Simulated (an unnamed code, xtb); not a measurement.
One start relaxed at several levels (xtb for GFN2-xTB, else the unnamed code in def2-TZVP; the unnamed code runs restricted): C2H12Si3 (intended: SMILES C[Si@@H]([SiH3])C[SiH3]), torsions set: Si3-Si2-C4-Si5 = -60 deg, H6-C1-Si2-Si3 = 120 deg, C1-Si2-Si3-H10 = -120 deg.

```xyz
17

C     -0.1527     0.5087     2.3469
Si    -0.5218     0.2033     0.5435
Si     0.1205     1.9894    -0.6364
C      0.4050    -1.3189    -0.0211
Si     0.0688    -1.6468    -1.8294
H     -1.0956     0.4641     2.9296
H      0.5483    -0.2674     2.7169
H      0.3085     1.5106     2.4647
H     -1.9678    -0.0061     0.3775
H     -1.0447     2.5521    -1.3344
H      0.6892     2.9988     0.2685
H      1.1355     1.5829    -1.6193
H      0.0661    -2.1921     0.5732
H      1.4931    -1.1692     0.1343
H     -1.3780    -1.8039    -2.0400
H      0.5667    -0.5257    -2.6394
H      0.7587    -2.8799    -2.2350
```
Charge 0, spin multiplicity 1.

Bonds are judged by distance (1.2 times the sum of covalent radii, 1.32 for bridging hydrogen, 1.5 where pieces are held stiffly; atoms across a flat four-ring of two O, N, S or halogen bridges, and doubly bridged s-block atoms, are not joined).

| level | first stationary point | lowering from it (kcal/mol) | final structure | point group | C–Si bonds (Å) | Si–Si bonds (Å) | C–H bonds (Å) | lowest mode (cm⁻¹) | rough cost (core-s, shared machine) |
|---|---|---|---|---|---|---|---|---|---|
| GFN2-xTB | minimum | 0.0 | same bonds | C1 | 1.897 to 1.911 | 2.315 | 1.086 to 1.092 | 37 | - |
| PBE | minimum | 0.0 | same bonds | C1 | 1.884 to 1.894 | 2.358 | 1.099 to 1.104 | 31 | 500 |
| PBE0 | minimum | 0.0 | same bonds | C1 | 1.872 to 1.882 | 2.350 | 1.093 to 1.096 | 30 | 1000 |

GFN2-xTB: Another start of this set ends 0.47 kcal/mol lower at this level (same bonds; that end against this one: another conformation, C–Si–C–Si torsions 61° against 175°; C1).
PBE: Another start of this set ends 0.22 kcal/mol lower at this level (same bonds; that end against this one: another conformation, C–Si–C–Si torsions 65° against 176°; C1).
PBE0: Another start of this set ends 0.19 kcal/mol lower at this level (same bonds; that end against this one: another conformation, C–Si–C–Si torsions 64° against 177°; C1).
